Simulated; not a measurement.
A set of 12 reactions (group exchange), with CCSD(T)/CBS values in kJ/mol:

```tsv
reaction	ΔE
`F[SiH2][SiH](Cl)Cl` + CH₄ → `C[SiH](Cl)[SiH2]F` + HCl	95.0
`CC(C)(C)[N]([SiH3])[GeH3]` + `C=CCSC=C` → `C=CCS[SiH3]` + `C=C[N]([GeH3])C(C)(C)C`	7.0
`O[CH](Cl)[GeH2][SH]` + `CC` → `[CH3][GeH2][SH]` + `CC(O)Cl`	-33.4
`C=[C](Cl)[GeH3]` + `CO[SiH2]F` → `CO[SiH](F)[GeH3]` + `C=CCl`	-15.3
`C[C](=O)[GeH3]` + `CN[SiH2][SiH3]` → `[SiH3][SiH2][NH][GeH3]` + `CC(C)=O`	-104.7
`N=[CH][Ga]([F])[F]` + SiH₄ → `N=[CH][Ga]([F])[SiH3]` + H–F	59.6
`O=C[Te]CS` + `N=CO` → `N=C(O)CS` + `O=C[TeH]`	-7.8
`[OH][SbH][SiH2][SeH]` + `C#C` → `C#C[SeH]` + `[OH][SbH][SiH3]`	115.2
`C[SiH2]O[SiH2]O` + `[AlH2][SiH3]` → `C[SiH2][SiH2][AlH2]` + `O[SiH2]O`	101.2
`C[O][GeH2][GaH2]` + `C#C` → `C#[C][GeH2][GaH2]` + CH₃OH	-1.4
`C=COC[SiH3]` + `C=C` → `C=CCOC=C` + SiH₄	6.0
`[SiH3][Se][GaH2]` + `[CH3][GeH2][F]` → `[F][GeH2][CH2][GaH2]` + `[SiH3][SeH]`	98.4
```

Program: an electronic-structure code. Geometries: PBE0-D4/def2-TZVP. ΔE: electronic, gas phase. CBS: MP2 limit from def2 TZ/QZ plus the TZ coupled-cluster correction, frozen cores. This one scheme is used for every species. DFT in def2-TZVPP. B3LYP here is the variant with VWN-RPA as its local correlation; programs differ in this. def2 core potentials past Kr. For Ga, Ge, Sb, Se, Te outer-core shells are correlated without core-valence functions, which leaves a few kJ/mol of doubt a bond. Scalar relativity is left out up to krypton. Each species was taken in one conformer, which may not be the lowest. Close contacts that the SMILES don't draw, and that count in the energies: Ga···F 2.25 Å in `[F][GeH2][CH2][GaH2]`.

(1) Give the mean, mean absolute and largest difference (level minus CCSD(T)/CBS, kJ/mol) for: PBE-D4, PBE0-D4, B3LYP-D4, PBE, PBE0, B3LYP, HF/def2-TZVPP, MP2/def2-TZVPP, SCS-MP2/def2-TZVPP, CCSD/def2-TZVPP, HF/def2-QZVPP, MP2/def2-QZVPP, SCS-MP2/def2-QZVPP, MP2/CBS(def2). (Best estimate.)

The largest T1 diagnostic in the set is 0.016, for `O=C[TeH]` (customary mark 0.02).

CCSD(T)/CBS is a level of theory with its own doubt, and the functionals carry their triple-zeta basis error, so these figures describe this set and don't rank the functionals.

Results:

(1) Computed: 
| level | mean | mean absolute | largest |
| --- | --- | --- | --- |
| PBE-D4 | -3.9 | 7.8 | -25.8 |
| PBE0-D4 | -4.3 | 6.3 | -17.2 |
| B3LYP-D4 | 1.2 | 5.4 | 8.9 |
| PBE | -4.4 | 8.2 | -25.8 |
| PBE0 | -4.8 | 6.8 | -17.1 |
| B3LYP | 0.3 | 6.9 | -17.1 |
| HF/def2-TZVPP | 3.1 | 13.0 | 32.8 |
| MP2/def2-TZVPP | 0.7 | 4.2 | 13.2 |
| SCS-MP2/def2-TZVPP | 1.7 | 5.6 | 19.9 |
| CCSD/def2-TZVPP | -1.4 | 4.3 | 11.3 |
| HF/def2-QZVPP | 3.6 | 13.7 | 34.7 |
| MP2/def2-QZVPP | 1.7 | 3.6 | 8.6 |
| SCS-MP2/def2-QZVPP | 2.6 | 5.1 | 16.1 |
| MP2/CBS(def2) | 2.2 | 3.7 | 7.3 |

Wall times of runs on species here (2 to 23 atoms): PBE-D4/def2-TZVPP single point (46 runs), 0.2 to 10 s each on 2 to 4 threads, plus one NVIDIA H100 GPU for 3 of the runs; B3LYP-D4/def2-TZVPP single point (46 runs), 0.25 to 16 s each on 2 to 4 threads, plus one NVIDIA H100 GPU for 3 of the runs; PBE0-D4/def2-TZVP relaxation (46 runs), 0.65 s to 2.3 min each on 2 to 4 threads, plus one NVIDIA H100 GPU for 3 of the runs; PBE0-D4/def2-TZVP vibrational analysis (39 runs), 1.2 s to 4.3 min each on 2 to 4 threads. They ran on various AMD EPYC, Arm Neoverse and Intel Xeon processors (where recorded). Some hosts and some GPUs were shared, so the times are rough. The program was a development build.
